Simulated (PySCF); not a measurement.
An unknown is described by computed data only.

Formula: C3H9NO3Si2.

| Property | Result |
| --- | --- |
| NMR, other nuclei | isotropic shieldings of nuclei other than C and H, by class: 139 (1 N), -131 (1 O), 189 (1 O), 286 (1 O), 384 (1 Si), 476 (1 Si) ppm [GIAO PBE0/pcSseg-1] |
| Dipole | 1.98 D [PBE0/pcSseg-1] |
| 1H NMR | chemical shifts (computed TMS as zero) by class: 6.81 (1 H), 6.05 (1 H), 5.13 (1 H), 4.93 (1 H), 4.64 (1 H), 3.35 (3 H), 2.11 (1 H) ppm [GIAO PBE0/pcSseg-1] |
| Rotational structure | rotational constants A, B, C: 1.255, 0.903, 0.668 GHz [GFN2-xTB] |
| 13C NMR | chemical shifts (computed TMS as zero) by class: 185.2 (1 C), 151.8 (1 C), 101.3 (1 C) ppm [GIAO PBE0/pcSseg-1] |

The electronic properties come from PySCF, for the isolated species, density fitting. Levels stand in brackets. The structure is a single GFN2-xTB conformer in the gas phase; no vibrational or solvent corrections. GFN2-xTB frequencies show an imaginary mode (29i cm⁻¹), so this geometry is no minimum at that level. Each NMR value is the plain mean over a class of atoms that symmetry, rotation or inversion makes alike.

Q: Give a SMILES that accounts for the data.

A: Numbering: `[CH2:1]=[CH:2][O:3][Si@:4]([OH:5])([SiH3:6])[C:7]([NH2:8])=[O:9]`. Its formula, C3H9NO3Si2, gives 2 degrees of unsaturation: 0 rings and 2 π bonds in the structure found. 3 carbons fall into 3 classes; from least to most shielded: carbonyl carbon [C7] (185.2 ppm), vinylic carbon bearing oxygen [C2] (151.8 ppm), terminal =CH2 carbon [C1] (101.3 ppm). Hydrogen classes from least to most shielded: 1 H on a vinylic carbon bearing oxygen, C2 (6.81 ppm), 1 H on a nitrogen bound to a carbonyl carbon, N8 (6.05 ppm), 1 H on a nitrogen bound to a carbonyl carbon, N8 (5.13 ppm), 1 H on a terminal =CH2 carbon, C1 (4.93 ppm), 1 H on a terminal =CH2 carbon, C1 (4.64 ppm), 3 H on an SiH3 silicon, Si6 (3.35 ppm), 1 H on a silanol oxygen, O5 (2.11 ppm). The other shieldings belong to: 139 ppm, nitrogen bound to a carbonyl carbon [N8]; -131 ppm, carbonyl oxygen [O9]; 189 ppm, silyl ether oxygen [O3]; 286 ppm, silanol oxygen [O5]; 384 ppm, oxygen-bound silicon [Si4]; 476 ppm, SiH3 silicon [Si6]. The optimised geometry has point group C1 and is an asymmetric top. Structure: `C=CO[Si@](O)([SiH3])C(N)=O`. Computed isomers that give other values at the same levels: `C=NC[SiH2][Si@H](O)C(=O)O` (13C chemical shifts (computed TMS as zero) by class: 186.6 (1 C), 155.8 (1 C), 54.5 (1 C) ppm). The assignments are read from this structure; whether some other isomer fits the data as well wasn't checked. The mirror image fits equally.

Run times: of two timed runs behind this (PBE0/pcSseg-1 NMR shielding; inputs of 18 atoms), the shorter took 48 s of wall time and the longer 77 s, on one thread of Arm Neoverse N1 or Arm Neoverse V1. The hosts were shared, so the times are rough.
